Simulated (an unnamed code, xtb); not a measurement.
PBE against CCSD(T) for BFH, multiplicity 2. Each level is taken at its own relaxed geometries (xtb for GFN1-xTB, GFN2-xTB; the unnamed code for the rest; where no basis is named, def2-TZVP; correlated levels with the program's default frozen cores; DFT functionals carry a dispersion term only where D3 is named; B3LYP without a tag has the VWN-RPA local term).

The structure compared is the lowest at CCSD(T) among those that both levels reach and that pass the checks made (modes over 15 cm⁻¹, clear bonding, no singlet with degenerate open orbitals and, where defined, T1 under 0.022 for singlets or 0.03 for open shells and <S²> within 0.1 of the pure value). Its geometry at CCSD(T):

```xyz
3

B     -0.0473     0.4103     0.0275
F      1.1170    -0.1850    -0.0018
H     -1.0696    -0.2253    -0.0256
```
Charge 0, spin multiplicity 2.

```json
[
 {"quantity": "mean B–H bond (Å)", "GFN1-xTB": "1.205", "GFN2-xTB": "1.175", "BLYP/6-31G*": "1.216", "B3LYP/6-31G*": "1.207", "HF": "1.195", "PBE": "…", "MP2": "1.199", "CCSD(T)": "1.205"},
 {"quantity": "mean F–B bond (Å)", "GFN1-xTB": "1.335", "GFN2-xTB": "1.308", "BLYP/6-31G*": "1.320", "B3LYP/6-31G*": "1.309", "HF": "1.293", "PBE": "…", "MP2": "1.309", "CCSD(T)": "1.308"},
 {"quantity": "highest mode (cm⁻¹)", "GFN1-xTB": "2356", "GFN2-xTB": "2566", "BLYP/6-31G*": "2470", "B3LYP/6-31G*": "2549", "HF": "2653", "PBE": "…", "MP2": "2618", "CCSD(T)": "2550"},
 {"quantity": "harmonic zero-point energy (kcal/mol)", "GFN1-xTB": "6.50", "GFN2-xTB": "6.88", "BLYP/6-31G*": "6.84", "B3LYP/6-31G*": "7.04", "HF": "7.34", "PBE": "…", "MP2": "7.12", "CCSD(T)": "7.01"}
]
```

Q: Estimate the withheld PBE values from the levels shown.

A: 
- mean B–H bond (Å), PBE: 1.214
- mean F–B bond (Å), PBE: 1.313
- highest mode (cm⁻¹), PBE: 2462
- harmonic zero-point energy (kcal/mol), PBE: 6.76

PBE − CCSD(T): mean B–H bond (Å) +0.009; mean F–B bond (Å) +0.005; highest mode (cm⁻¹) -89; harmonic zero-point energy (kcal/mol) -0.25.

The ab initio and DFT runs are unrestricted. Only some starts were tried; other isomers or loose complexes may lie lower. Modes are matched by rank, not by symmetry. 

CCSD(T) is a level with limits of its own, so these are differences from it and not errors. Differences are taken before rounding.
Like structures have the same bonds, angles within 12° and torsions within 30°; open shells and d-metal species must also agree within 0.045 Å and 12 % in the top mode, and such a diatomic may not be both longer by over 0.015 Å and stiffer by over 3 % at one level, to screen out the grossest mismatches of electronic state.
GFN1-xTB, GFN2-xTB: This xTB method has no spin polarisation; the multiplicity only sets the occupations.
Bonds are judged by distance (1.2 times the sum of covalent radii, 1.32 for bridging hydrogen, 1.5 where pieces are held stiffly; atoms across a flat four-ring of two O, N, S or halogen bridges, and doubly bridged s-block atoms, are not joined).
